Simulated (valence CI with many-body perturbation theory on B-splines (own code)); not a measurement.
**Ra5+: electric-dipole lines**

Computed by valence CI with perturbative core correlation (CI+MBPT): five valence electrons over a frozen Dirac-Fock core [Xe] 4f14 5d10, a basis of 11 s, 11 p, 10 d, 8 f, 5 g, 2 h functions for each j, with the one-electron correlation potential Σ1 (screened to all orders), the two-electron term Σ2, the three-electron term Σ3, Breit, model QED; selected single and double excitations, second order for the rest, scaled by the run's own slope (own B-spline code, finite nucleus).

With an open or low-lying f shell, different configurations can be misplaced against each other by up to about 5,000 cm⁻¹. No measured spectrum was set against this ion. As an estimate, levels hold to about 250 cm⁻¹ or 0.2 % of their energy and the worst to 1 %, as in measured heavy ions of charge 2 to 7; those with d or f electrons hold less well. Among the levels kept, up to 2000 cm⁻¹ of a level comes from second order outside the variational space, and about a tenth of that is noise between levels of different J, which matters for small intervals. The list stops below the first excitations out of the core.

Lines 151 to 200 of 596 in falling wavelength, among levels below 358120 cm⁻¹, chosen from the strongest by gf and those to the six lowest levels. Wavelengths and rates use the calculated energies, so an error of 400 cm⁻¹ moves a line at 153.1 nm by 0.61 % and its rate by three times that or more. Electric multipoles are in the length gauge, E1 and E2 with the static RPA response of the core. Weak lines are less certain than strong ones. Lines between different terms over intervals too small for the method are left out, as are lines whose strength nearly cancels. Where a level lies close to another of its J and parity, the split of strength between their lines is uncertain. The highest levels of a list are the least certain.

Levels are named by their leading jj configuration (3d3/2^4 stands for four electrons in 3d with j = 3/2), which in mixed levels can hold well under half, so a name can repeat and another be missing. Letters in brackets count levels of one name in rising energy.

| λ vac (nm) | Upper | Lower | A (s⁻¹) | S (a.u.) |
| --- | --- | --- | --- | --- |
| 153.1 | (6s^2 6p1/2^2 6f5/2) J=5/2 | (6s^2 6p1/2 6p3/2 7s) J=5/2 | 2.32e+08 | 2.47e+00 |
| 152.8 | (6s^2 6p1/2 6p3/2 7p1/2) J=3/2 [a] | (6s^2 6p1/2 6p3/2 6d3/2) J=5/2 [b] | 1.09e+08 | 7.70e-01 |
| 152.5 | (6s^2 6p1/2 6p3/2 7p1/2) J=5/2 | (6s^2 6p1/2 6p3/2 6d3/2) J=3/2 [b] | 9.79e+07 | 1.03e+00 |
| 151.8 | (6s^2 6p1/2^2 6f7/2) J=7/2 | (6s^2 6p1/2 6p3/2 7s) J=5/2 | 2.19e+08 | 3.02e+00 |
| 150.2 | (6s^2 6p1/2 6p3/2 7p3/2) J=1/2 [b] | (6s 6p1/2 6p3/2^3) J=3/2 [b] | 3.18e+08 | 1.06e+00 |
| 149.5 | (6s^2 6p1/2^2 8s) J=1/2 | (6s^2 6p1/2^2 7p3/2) J=3/2 | 1.66e+09 | 5.47e+00 |
| 149.2 | (6s^2 6p1/2 6p3/2 7p3/2) J=5/2 [a] | (6s^2 6p1/2 6p3/2 6d5/2) J=3/2 [b] | 8.67e+07 | 8.53e-01 |
| 146.7 | (6s^2 6p1/2^2 8s) J=1/2 | (5f5/2 6s^2 6p3/2^2) J=3/2 | 2.85e+08 | 8.90e-01 |
| 146.4 | (6s^2 6p1/2 6p3/2 7p3/2) J=3/2 [b] | (6s^2 6p1/2 6p3/2 7s) J=3/2 [a] | 1.18e+08 | 7.31e-01 |
| 145.9 | (6s^2 6p1/2 6p3/2 7p3/2) J=7/2 | (6s^2 6p1/2 6p3/2 6d5/2) J=5/2 [c] | 1.13e+08 | 1.38e+00 |
| 145.4 | (6s^2 6p1/2 6p3/2 6d5/2) J=5/2 [a] | (5f5/2 6s^2 6p1/2^2) J=5/2 | 7.25e+05 | 6.60e-03 |
| 145.4 | (6s^2 6p1/2 6p3/2 7p1/2) J=3/2 [b] | (6s 6p1/2 6p3/2^3) J=3/2 [a] | 2.19e+08 | 1.33e+00 |
| 143.3 | (6s^2 6p1/2 6p3/2 7p3/2) J=3/2 [a] | (6s^2 6p1/2 6p3/2 6d5/2) J=3/2 [b] | 9.08e+07 | 5.27e-01 |
| 142.8 | (6s^2 6p1/2 6p3/2 7p1/2) J=5/2 | (6s^2 6p1/2 6p3/2 6d3/2) J=5/2 [b] | 1.25e+08 | 1.08e+00 |
| 142.2 | (6s^2 6p1/2 6p3/2 7p3/2) J=3/2 [b] | (6s^2 6p1/2 6p3/2 6d5/2) J=5/2 [c] | 4.62e+08 | 2.62e+00 |
| 142.0 | (6s^2 6p1/2 6p3/2 7p1/2) J=3/2 [b] | (6s^2 6p1/2 6p3/2 6d3/2) J=3/2 [b] | 1.47e+08 | 8.33e-01 |
| 140.3 | (6s^2 6p1/2 6p3/2 7p3/2) J=1/2 [b] | (6s^2 6p1/2 6p3/2 7s) J=1/2 | 2.38e+08 | 6.50e-01 |
| 139.9 | (6s^2 6p1/2 6p3/2 7p1/2) J=3/2 [b] | (6s^2 6p1/2 6p3/2 6d3/2) J=1/2 [b] | 1.14e+08 | 6.16e-01 |
| 139.2 | (6s^2 6p3/2^2 7p1/2) J=5/2 | (6s^2 6p3/2^2 6d3/2) J=7/2 | 7.13e+08 | 5.70e+00 |
| 138.4 | (6s^2 6p1/2^2 8p3/2) J=3/2 | (6s^2 6p3/2^2 6d3/2) J=1/2 | 4.13e+07 | 2.16e-01 |
| 138.2 | (6s 6p1/2^2 6p3/2^2) J=1/2 | (6s^2 6p3/2^3) J=3/2 | 2.80e+06 | 7.30e-03 |
| 137.9 | (6s^2 6p1/2^2 8p3/2) J=3/2 | (6s^2 6p3/2^2 6d3/2) J=3/2 [a] | 6.34e+07 | 3.28e-01 |
| 137.3 | (6s^2 6p1/2^2 7p3/2) J=3/2 | (6s 6p1/2^2 6p3/2^2) J=1/2 | 1.51e+08 | 7.73e-01 |
| 137.1 | (5f5/2 5f7/2 6s^2 6p1/2) J=5/2 [b] | (6s^2 6p3/2^2 6d3/2) J=7/2 | 9.15e+07 | 6.99e-01 |
| 136.8 | (6s^2 6p3/2^2 7p1/2) J=3/2 | (6s^2 6p3/2^2 6d3/2) J=1/2 | 2.36e+08 | 1.19e+00 |
| 136.6 | (6s^2 6p3/2^2 7p1/2) J=5/2 | (6s^2 6p3/2^2 6d3/2) J=3/2 [a] | 4.11e+07 | 3.10e-01 |
| 136.5 | (6s^2 6p1/2 6p3/2 7p3/2) J=1/2 [a] | (6s^2 6p1/2 6p3/2 6d3/2) J=1/2 [c] | 2.08e+08 | 5.21e-01 |
| 136.2 | (6s^2 6p3/2^2 7p1/2) J=3/2 | (6s^2 6p3/2^2 6d3/2) J=3/2 [a] | 4.31e+08 | 2.15e+00 |
| 136.2 | (6s 6p1/2^2 6p3/2^2) J=3/2 | (6s^2 6p3/2^3) J=3/2 | 2.42e+06 | 1.21e-02 |
| 136.1 | (6s^2 6p1/2^2 8p3/2) J=3/2 | (6s^2 6p3/2^2 6d3/2) J=5/2 | 6.30e+07 | 3.14e-01 |
| 135.6 | (6s^2 6p1/2 6p3/2 7p3/2) J=3/2 [a] | (6s^2 6p1/2 6p3/2 6d5/2) J=5/2 [b] | 5.64e+08 | 2.77e+00 |
| 134.9 | (6s^2 6p1/2 6p3/2 7p3/2) J=3/2 [b] | (6s^2 6p1/2 6p3/2 6d5/2) J=3/2 [b] | 5.60e+08 | 2.72e+00 |
| 134.9 | (6s^2 6p3/2^2 7p1/2) J=5/2 | (6s^2 6p3/2^2 6d3/2) J=5/2 | 2.52e+08 | 1.83e+00 |
| 134.6 | (6s^2 6p1/2 6p3/2 7p3/2) J=3/2 [a] | (6s^2 6p1/2 6p3/2 6d3/2) J=1/2 [c] | 1.27e+08 | 6.12e-01 |
| 134.5 | (6s^2 6p3/2^2 7p1/2) J=3/2 | (6s^2 6p3/2^2 6d3/2) J=5/2 | 3.69e+08 | 1.78e+00 |
| 133.9 | (6s^2 6p1/2^2 6f7/2) J=7/2 | (6s^2 6p1/2 6p3/2 6d5/2) J=5/2 [c] | 5.04e+07 | 4.78e-01 |
| 133.5 | (6s^2 6p1/2 6p3/2 7p1/2) J=3/2 [b] | (6s^2 6p1/2 6p3/2 6d3/2) J=5/2 [b] | 3.56e+08 | 1.67e+00 |
| 133.1 | (6s^2 6p1/2 6p3/2 7p3/2) J=5/2 [b] | (6s^2 6p1/2 6p3/2 6d5/2) J=3/2 [b] | 2.76e+07 | 1.93e-01 |
| 132.9 | (5f5/2 5f7/2 6s^2 6p1/2) J=5/2 [b] | (6s^2 6p3/2^2 6d3/2) J=5/2 | 4.15e+07 | 2.88e-01 |
| 129.3 | (6s^2 6p1/2 6p3/2 7p3/2) J=7/2 | (6s^2 6p1/2 6p3/2 6d5/2) J=7/2 [b] | 6.46e+07 | 5.51e-01 |
| 129.3 | (5f5/2 6s 6p1/2^2 6p3/2) J=5/2 [b] | (6s^2 6p1/2^2 7p3/2) J=3/2 | 5.13e+07 | 3.28e-01 |
| 128.8 | (6s^2 6p1/2 6p3/2 7p3/2) J=1/2 [a] | (6s 6p1/2 6p3/2^3) J=3/2 [a] | 4.14e+08 | 8.73e-01 |
| 128.1 | (6s^2 6p1/2 6p3/2 7p3/2) J=3/2 [b] | (6s^2 6p1/2 6p3/2 6d5/2) J=5/2 [b] | 1.90e+08 | 7.88e-01 |
| 127.2 | (6s^2 6p1/2 6p3/2 7p3/2) J=3/2 [b] | (6s^2 6p1/2 6p3/2 6d3/2) J=1/2 [c] | 9.40e+07 | 3.82e-01 |
| 127.2 | (6s^2 6p1/2 6p3/2 7p3/2) J=3/2 [a] | (6s 6p1/2 6p3/2^3) J=3/2 [a] | 4.70e+07 | 1.91e-01 |
| 126.8 | (6s^2 6p1/2^2 7d3/2) J=3/2 | (6s^2 6p1/2^2 7p1/2) J=1/2 | 2.46e+09 | 9.89e+00 |
| 126.1 | (6s^2 6p1/2 6p3/2 7p3/2) J=1/2 [a] | (6s^2 6p1/2 6p3/2 6d3/2) J=3/2 [b] | 3.81e+08 | 7.55e-01 |
| 125.4 | (6s^2 6p1/2 6p3/2 7p1/2) J=1/2 | (6s^2 6p1/2 6p3/2 6d3/2) J=1/2 [a] | 7.35e+08 | 1.43e+00 |
| 124.9 | (6s^2 6p1/2 6p3/2 7p1/2) J=5/2 | (6s^2 6p1/2 6p3/2 6d5/2) J=7/2 [a] | 3.71e+08 | 2.14e+00 |
| 124.8 | (6s^2 6p1/2 6p3/2 7p3/2) J=5/2 [b] | (6s^2 6p1/2 6p3/2 6d5/2) J=7/2 [b] | 5.85e+08 | 3.37e+00 |

Run time: the run behind this took 15 min of wall time on one thread of Intel Xeon at 2.3 GHz. The host was shared with other jobs, which can slow a run.
